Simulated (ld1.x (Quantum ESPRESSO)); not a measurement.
Results of a calculation; reference values are marked as such.
## Pseudopotentials across the periodic table

Generated with ld1.x 7.5 (TM, RRKJ, ultrasoft, PAW), atompaw 4.2 or ONCVPSP 4.0.1. The cutoff is in Ry: for ld1.x and atompaw files where the sum of valence levels is converged to 10 mRy in a Bessel basis, for ONCV files where the hardest occupied wave has 1 mHa per electron of residual kinetic energy. The error is the largest all-electron minus pseudo excitation energy over each file’s own test configurations (ionisations up to +4, promotions, holes and added fractions of an electron), all of which were solved. The labels leave out finer settings (local radius, basis sizes, second energies), which also bear on the numbers. Spin-polarised tests are not counted. The rows are a selection from randomly drawn settings: files with unsolved tests, undetermined cutoffs or missed reference levels are left out.

A true bound ghost makes a file unfit for plane-wave use even where its test errors are small: the radial tests pick states by their node count and pass the ghost by.

| element | potential | cutoff (Ry) | largest error (meV) | bound ghosts |
| --- | --- | --- | --- | --- |
| B | TM, PBE, scalar-relativistic, rc 1.60/2.50 (sp), local smoothed, core correction no, reference 2s2 2p0.75 | 18 | +143 | none |
| F | PAW, PBE, scalar-relativistic, rc 0.75/0.85 (sp), local smoothed, core correction yes, reference 2s1 2p6 | 100 | -3.4 | none |
| F | ultrasoft, LDA (PZ), non-relativistic, rc 0.80/1.20/1.05 (spd), local smoothed, core correction no, reference 2s2 2p5 | 50 | +623 | none |
| Co | TM semilocal, PBE, scalar-relativistic, rc 2.55/3.05/1.45 (spd), local p, core correction no, reference 3d7 4s2 4p0 | 120 | -472 | none |
| I | TM, BLYP, fully relativistic, rc 1.30/1.55/1.10 (spd), local s, core correction yes, reference 4d10 5s1.5 5p5.5 | 140 | -146 | p3/2, p1/2 |
| Pt | ultrasoft, PBE, scalar-relativistic, rc 2.20/2.95/1.80 (spd), local smoothed, core correction no, reference 5d8 6s0 6p0 | 35 | -857 | none |
| Po | ultrasoft, LDA (PZ), scalar-relativistic, rc 1.90/2.00/1.70 (spd), local smoothed, core correction yes, reference 5d10 6s2 6p1 | 50 | -28 | none |
| Ra | TM semilocal, PBE, scalar-relativistic, rc 4.20/4.20/4.05 (spd), local s, core correction no, reference 6d0 7s2 7p0 | 6 | +256 | none |

Question: Fill in the row for Ti: RRKJ, PBE, scalar-relativistic, rc 2.40/3.30/1.20 (spd), local s, core correction no, reference 3d2 4s1.75 4p0.25.

Answer: cutoff 90 Ry, largest error +199 meV, bound ghosts: none.

Timing: 9 timed runs behind this needed 0.63 to 3.8 s of wall time each (median 1.4 s), on one thread (processor not recorded).
